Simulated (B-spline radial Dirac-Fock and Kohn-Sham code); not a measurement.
## Form factor and incoherent scattering function of At³⁷⁺

System: At³⁷⁺ in the configuration [Kr] 4d10 4f2.

Model: Dirac-Fock densities. Program: a radial finite-basis atomic code. f₀ is the Fourier transform of the spherical electron density, S the Waller-Hartree incoherent function, and s = sin θ/λ. The electron scattering factor follows from the Mott-Bethe formula f_e = 0.023934 Å⁻¹·(Z − f₀)/s².

```tsv
s (Å⁻¹)	f₀	S	f_e (Å)
0	48.000	0.000	–
0.05	47.936	0.051	354.839
0.1	47.743	0.201	89.170
0.15	47.426	0.450	39.969
0.2	46.986	0.790	22.746
0.25	46.431	1.217	14.770
0.3	45.766	1.723	10.434
0.35	44.999	2.299	7.815
0.4	44.140	2.935	6.112
0.45	43.197	3.622	4.941
0.5	42.182	4.350	4.099
0.6	39.979	5.894	2.993
0.7	37.618	7.498	2.314
0.8	35.186	9.110	1.863
0.9	32.762	10.694	1.544
1	30.414	12.227	1.306
1.1	28.194	13.699	1.124
1.2	26.143	15.110	0.978
1.4	22.623	17.757	0.762
1.6	19.891	20.193	0.609
1.8	17.838	22.425	0.496
2	16.290	24.448	0.411
2.5	13.557	28.586	0.274
3	11.306	31.636	0.196
3.5	9.250	33.975	0.148
4	7.570	35.863	0.116
5	5.548	38.762	0.076
6	4.622	40.876	0.053
```

f₀ starts at the number of electrons, 48, and has fallen to half at s ≈ 1.32 Å⁻¹. The sum of ⟨r²⟩ over the electrons is 3.496 bohr². For an ion f_e diverges as s goes to zero, because of the net charge.

Values without a named source are computed, but for edge energies of neutral atoms, which are taken from tables.
